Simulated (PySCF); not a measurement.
# A survey of ¹⁵N NMR shifts

Non-relativistic Hamiltonian, gas phase, one conformer, rapidly exchanging positions averaged. Structure optimised with GFN2-xTB; GIAO PBE0/pcSseg-1 shieldings; PySCF 2.14.0 with density-fitted response routines.

Shieldings were converted by a linear fit to measured shifts: ¹⁵N: δ = -148.07 − 0.921σ (rms 6.3 ppm, 71 shifts vs CH3NO2, solution or neat liquid). A few per cent of atoms miss by over 2 rms, more outside the fitted compound classes.

Task: Give the ¹⁵N shifts of `Cc1nnn2c(F)cccc12`, `C/C(=C/C#N)CC#N`.

Result: 
```csv
compound,environment,δ (ppm)
[CH3:1][c:2]1[n:3][n:4][n:5]2[c:6]([F:7])[cH:8][cH:9][cH:10][c:11]12,N3: pyridine-type nitrogen of an azole,-32.0
[CH3:1][c:2]1[n:3][n:4][n:5]2[c:6]([F:7])[cH:8][cH:9][cH:10][c:11]12,N4: pyridine-type nitrogen of an azole,-63.6
[CH3:1][c:2]1[n:3][n:4][n:5]2[c:6]([F:7])[cH:8][cH:9][cH:10][c:11]12,N5: pyrrole-type ring nitrogen,-141.7
[CH3:1]/[C:2](=[CH:3]/[C:4]#[N:5])[CH2:6][C:7]#[N:8],N5: nitrile nitrogen,-93.8
[CH3:1]/[C:2](=[CH:3]/[C:4]#[N:5])[CH2:6][C:7]#[N:8],N8: nitrile nitrogen,-114.8
```

Task: Match the shifts -9.0, -39.5, -115.7, -336.8, -362.5 ppm to `C/N=C\CC(C)(C)C`, `CC(C)=C[C@@H](C)CN`, `N#CC/C=C/CC#N`, `C=NC[C@@H](C)CCC`, `C=CC[C@H](C)NCC`.

Result: -9.0: C=NC[C@@H](C)CCC (imine nitrogen); -39.5: C/N=C\CC(C)(C)C (imine nitrogen); -115.7: N#CC/C=C/CC#N (nitrile nitrogen); -336.8: C=CC[C@H](C)NCC (amine nitrogen); -362.5: CC(C)=C[C@@H](C)CN (amine nitrogen).

Run times: 7 timed runs behind this (PBE0/pcSseg-1 NMR shielding; inputs of 14 to 23 atoms) needed 22 to 79 s of wall time each (median 38 s), on one thread of various AMD EPYC and Arm Neoverse processors (where recorded). Some hosts were shared with other jobs.
